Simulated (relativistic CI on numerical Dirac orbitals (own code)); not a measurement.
**Cubic crystal-field splitting of No³⁺ by operator equivalents**

Problem. No³⁺ (5f13) sits in a cubic field with the Wybourne parameters B⁴₀ = 6340 and B⁶₀ = 1040 cm⁻¹. Find the levels of its ground J multiplet, neglecting the mixing with the other J.

Working.
1. One f hole has the ground level ²F7/2 with g_J = 8/7 and the Stevens factors β = −2/1155 and γ = 4/27027.
2. Stevens form: B₄ = β B⁴₀/8 = -1.3723 and B₆ = γ B⁶₀/16 = 0.00962 cm⁻¹, in H = B₄(O₄⁰ + 5O₄⁴) + B₆(O₆⁰ − 21O₆⁴).
3. For J = 7/2 the eigenvalues are E(Γ6) = 840B₄ − 25200B₆ = -1395.2, E(Γ7) = −1080B₄ − 15120B₆ = 1336.6 and E(Γ8) = 120B₄ + 20160B₆ = 29.3 cm⁻¹.
4. Order and energies above the lowest: Γ6 0.0, Γ8 1424.4, Γ7 2731.8 cm⁻¹. A Γ6 ground doublet has the isotropic |g| = 2.667.

Check. Diagonalising spin-orbit coupling (free-ion gap 18170 cm⁻¹, from a Dirac-Coulomb-Breit calculation) and field together in all 14 states gives Γ6 0.0, Γ8 1360.4, Γ7 2720.7 cm⁻¹, with |g| = 2.667. The other multiplet starts at 19025 cm⁻¹; the differences from the hand values come from J mixing and grow with the ratio of the field to that gap.
